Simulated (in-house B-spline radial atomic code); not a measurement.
The outermost shell (largest non-relativistic mean radius) with and without relativity; Dirac values are averaged over j. Computed with a radial B-spline atomic code at the basis-set limit: non-relativistic Hartree-Fock and Dirac-Hartree-Fock, averages of the configuration (point nuclei without relativity, finite nuclei with it).

| ion | configuration | outermost shell | radius non-relativistic (bohr) | radius Dirac (bohr) | radius change (%) | level non-relativistic (eV) | level Dirac (eV) | spin-orbit splitting (eV) |
| --- | --- | --- | --- | --- | --- | --- | --- | --- |
| Ne | [He] 2s2 2p6 | 2p | 0.96527 | 0.96514 | -0.013322 | -23.141 | -23.124 | 0.12414 |
| Ni | [Ar] 3d8 4s2 | 4s | 3.0551 | 3.0121 | -1.4085 | -7.531 | -7.6608 | - |
| Ga | [Ar] 3d10 4s2 4p1 | 4p | 3.4243 | 3.4226 | -0.04723 | -5.674 | -5.6364 | 0.098205 |
| Se | [Ar] 3d10 4s2 4p4 | 4p | 2.3089 | 2.3017 | -0.30853 | -10.681 | -10.653 | 0.41046 |
| Pd | [Kr] 4d10 | 4d | 1.5331 | 1.5504 | 1.1312 | -9.143 | -8.928 | 0.5648 |
| Cd | [Kr] 4d10 5s2 | ? | ? | ? | ? | ? | ? | ? |
| Ba | [Xe] 6s2 | ? | ? | ? | ? | ? | ? | ? |
| W | [Xe] 4f14 5d4 6s2 | 6s | 3.7981 | 3.3946 | -10.624 | -6.196 | -7.2568 | - |
| Pb | [Xe] 4f14 5d10 6s2 6p2 | 6p | 3.4569 | 3.3688 | -2.5496 | -6.527 | -6.4848 | 1.502 |
| Fr | [Rn] 7s1 | 7s | 6.6297 | 5.9221 | -10.674 | -3.209 | -3.6112 | - |
| No | [Rn] 5f14 7s2 | ? | ? | ? | ? | ? | ? | ? |
| Sg | [Rn] 5f14 6d4 7s2 | 7s | 4.1352 | 3.129 | -24.332 | -5.664 | -8.6771 | - |
| Cn | [Rn] 5f14 6d10 7s2 | 7s | 3.6437 | 2.4988 | -31.421 | -6.481 | -12.276 | - |

Question: Fill in the row of Cd.

Answer: outermost shell: 5s; radius non-relativistic (bohr): 3.2375; radius Dirac (bohr): 3.0888; radius change (%): -4.5928; level non-relativistic (eV): -7.207; level Dirac (eV): -7.6584.

Question: Fill in the row of Ba.

Answer: outermost shell: 6s; radius non-relativistic (bohr): 5.2568; radius Dirac (bohr): 5.0834; radius change (%): -3.299; level non-relativistic (eV): -4.287; level Dirac (eV): -4.4402.

Question: Fill in the row of No.

Answer: outermost shell: 7s; radius non-relativistic (bohr): 4.8642; radius Dirac (bohr): 4.0298; radius change (%): -17.153; level non-relativistic (eV): -4.639; level Dirac (eV): -5.6962.

Run times: 26 timed runs behind this needed 0.03 to 2.9 s of wall time each (median 0.56 s), on one thread (processor not recorded).
